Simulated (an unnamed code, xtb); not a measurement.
One start, two levels: Ga3O2, start arrangement: trigonal bipyramid, atoms in the order Ga-O-Ga-Ga-O.

```xyz
5

Ga    -0.0641     0.8935    -0.8201
O     -0.9667    -0.2656     0.6856
Ga     1.0308    -0.6280     0.1346
Ga     0.5331     1.1300     1.1894
O     -0.5331    -1.1300    -1.1894
```
Charge 0, spin multiplicity 2.

With GFN2-xTB (xtb) the first stationary point (minimum) lies 201.7 kcal/mol below the start; the atoms rearrange to a network that is planar, 5 bonds (1 Ga with 1 neighbour, 2 Ga with 2 neighbours, 1 O with 2 neighbours, 1 O with 3 neighbours); point group C2v.

### Question
What does PBE-D3(BJ)/def2-TZVP, unrestricted in the unnamed code give from the same start?

### Answer
The same connectivity: the first stationary point (minimum) lies 162.7 kcal/mol below the start; the atoms rearrange to a network that is planar, 5 bonds (1 Ga with 1 neighbour, 2 Ga with 2 neighbours, 1 O with 2 neighbours, 1 O with 3 neighbours); point group C2v.
Bond lengths (Å): Ga1–O2 2.045, Ga1–O5 1.854, O2–Ga3 2.045, O2–Ga4 1.869, Ga3–O5 1.854; angles (°): O2–Ga1–O5 86.6, Ga1–O2–Ga3 87.5, Ga1–O2–Ga4 136.3, Ga3–O2–Ga4 136.3, O2–Ga3–O5 86.6, Ga1–O5–Ga3 99.4. The multiplicity was held at 2; other spin states were not compared, and one may lie lower.
GFN2-xTB: This xTB method has no spin polarisation; the multiplicity only sets the occupations.
PBE-D3(BJ): <S²> = 0.75. Bonds are judged by distance (1.2 times the sum of covalent radii, 1.32 for bridging hydrogen, 1.5 where pieces are held stiffly; atoms across a flat four-ring of two O, N, S or halogen bridges, and doubly bridged s-block atoms, are not joined).
